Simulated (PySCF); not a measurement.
Bonds (- single, = double, # triple, : aromatic): C1=C2, C2-C3, C3-C4, C4-F5, C4-O6, O6-C7, C3-C8, C8-C9, C9-Si10, Si10-C3. C1 carries H11, H12; C2 carries H13; C4 carries H14; C7 carries H15, H16, H17; C8 carries H18, H19; C9 carries H20, H21; Si10 carries H22, H23. Stereochemistry as in C=C[C@@]1([C@@H](F)OC)CC[SiH2]1. H11 is cis to C3; H18, H20, H23 are pro-R; H19, H21, H22 are pro-S; H12 is trans to C3.

- coordinates at the GFN2-xTB level
- GIAO PBE0/pcSseg-1 shieldings
- run in PySCF 2.14
- a single conformation, non-relativistic Hamiltonian, gas phase, rapidly exchanging positions averaged

Q: Predict the 2D correlation tables (HSQC, COSY, HMBC).

A: 

HSQC (one-bond C–H):
| δH | δC |
| --- | --- |
| 6.49 (H13) | 152.2 (C2) |
| 5.53 (H12) | 119.6 (C1) |
| 5.51 (H11) | 119.6 (C1) |
| 5.39 (H14) | 122.5 (C4) |
| 3.77 (H15/H16/H17) | 58.3 (C7) |
| 3.10 (H18) | 29.9 (C8) |
| 2.20 (H19) | 29.9 (C8) |
| 1.51 (H21) | 4.4 (C9) |
| 1.30 (H20) | 4.4 (C9) |

COSY cross peaks (H two or three bonds apart, from the bond graph; peaks can be absent where the dihedral angle is near 90°):
| δH | δH |
| --- | --- |
| 6.49 (H13) | 5.53 (H12) |
| 6.49 (H13) | 5.51 (H11) |
| 5.53 (H12) | 5.51 (H11) |
| 4.82 (H22) | 4.49 (H23) |
| 4.82 (H22) | 1.51 (H21) |
| 4.82 (H22) | 1.30 (H20) |
| 4.49 (H23) | 1.51 (H21) |
| 4.49 (H23) | 1.30 (H20) |
| 3.10 (H18) | 2.20 (H19) |
| 3.10 (H18) | 1.51 (H21) |
| 3.10 (H18) | 1.30 (H20) |
| 2.20 (H19) | 1.51 (H21) |
| 2.20 (H19) | 1.30 (H20) |
| 1.51 (H21) | 1.30 (H20) |

HMBC (two and three bonds, from the bond graph):
| δH | δC |
| --- | --- |
| 6.49 (H13) | 122.5 (C4), 119.6 (C1), 48.5 (C3), 29.9 (C8) |
| 5.53 (H12) | 152.2 (C2), 48.5 (C3) |
| 5.51 (H11) | 152.2 (C2), 48.5 (C3) |
| 5.39 (H14) | 152.2 (C2), 58.3 (C7), 48.5 (C3), 29.9 (C8) |
| 4.82 (H22) | 152.2 (C2), 122.5 (C4), 48.5 (C3), 29.9 (C8), 4.4 (C9) |
| 4.49 (H23) | 152.2 (C2), 122.5 (C4), 48.5 (C3), 29.9 (C8), 4.4 (C9) |
| 3.77 (H15/H16/H17) | 122.5 (C4) |
| 3.10 (H18) | 152.2 (C2), 122.5 (C4), 48.5 (C3), 4.4 (C9) |
| 2.20 (H19) | 152.2 (C2), 122.5 (C4), 48.5 (C3), 4.4 (C9) |
| 1.51 (H21) | 48.5 (C3), 29.9 (C8) |
| 1.30 (H20) | 48.5 (C3), 29.9 (C8) |

Referencing at the same level of theory: TMS for ¹H (σ = 31.72 ppm), ¹³C (σ = 186.93 ppm).

Short H···H contacts in this conformer between protons four or more bonds apart (candidates for NOE cross peaks, intensity ∝ r⁻⁶): H11···H19 2.26 Å, H13···H14 2.34 Å, H14···H15 2.36 Å.

Shifts are as computed. Against solution values, carbons near 30 ppm lie about +3 ppm off and those near 130 ppm about +5 ppm. Of 1211 compounds with measured shifts, 218 miss one by over three times the rms of a fit or turn the order of signals round; such compounds aren't used in these exercises.

Timing: the PBE0/pcSseg-1 NMR shielding run behind this (23 atoms in its input) took 49 s of wall time on one thread of Arm Neoverse V2, with a peak memory of 1 GiB. The host was shared with other jobs, which can slow a run.
